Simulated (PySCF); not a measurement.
## Energy of At⁺ (astatine, charge +1) between two integer charges

The 6p beta orbital of [Xe] 4f14 5d10 6s2 6p4 is emptied in steps (occupation f), with all orbitals relaxed, ending at [Xe] 4f14 5d10 6s2 6p3. Calculation: PySCF 2.14, in aug-cc-pVTZ-PP with ECP60MDF; scalar relativity through the core potential. The exact energy is a straight line in f; departures are measured from the line between the end points of the same method.

| f | UHF (eV) | LDA (eV) | PBE (eV) | PBE0 (eV) | r2SCAN (eV) | LC-wPBE (eV) | BHandHLYP (eV) | wB97X (eV) | M06-2X (eV) | CAM-B3LYP (eV) |
| --- | --- | --- | --- | --- | --- | --- | --- | --- | --- | --- |
| 1 | 0.000 | 0.000 | 0.000 | 0.000 | 0.000 | 0.000 | 0.000 | 0.000 | 0.000 | 0.000 |
| 0.75 | 0.118 | -0.774 | -0.747 | -0.534 | -0.680 | -0.036 | -0.353 | -0.163 | -0.272 | -0.320 |
| 0.5 | 0.153 | -1.035 | -0.997 | -0.710 | -0.889 | -0.044 | -0.476 | -0.234 | -0.374 | -0.431 |
| 0.25 | 0.112 | -0.777 | -0.748 | -0.532 | -0.645 | -0.030 | -0.362 | -0.188 | -0.344 | -0.328 |
| 0 | 0.000 | 0.000 | 0.000 | 0.000 | 0.000 | 0.000 | 0.000 | 0.000 | 0.000 | 0.000 |

Task: For PBE, how does the orbital energy at f = 1 compare with the removal energy?

Result: −ε = 13.741 eV against a total-energy difference of 17.720 eV. By Janak's theorem ε = ∂E/∂f, so the gap between them reflects the curvature. Along the path −ε is 15.724 (f = 0.75), 17.718 (f = 0.5), 19.713 (f = 0.25) eV.

```tsv
method	E(f=0) − E(f=1) (eV)	−ε at f=1 (eV)	−ε at f=0.5 (eV)
UHF	16.642	17.287	16.626
LDA	18.059	13.941	18.053
PBE	17.720	13.741	17.718
PBE0	17.721	14.873	17.727
r2SCAN	17.667	13.993	17.758
LC-wPBE	17.777	17.577	17.790
BHandHLYP	17.757	15.892	17.733
wB97X	18.003	17.186	17.934
M06-2X	17.542	16.034	17.365
CAM-B3LYP	17.944	16.251	17.924
```

Reference removal energy between the ground levels: 17.88 ± 0.02 eV (semi-empirical (NIST evaluation); NIST Atomic Spectra Database, ionization energies). The calculation has no spin-orbit coupling. UHF lacks correlation.
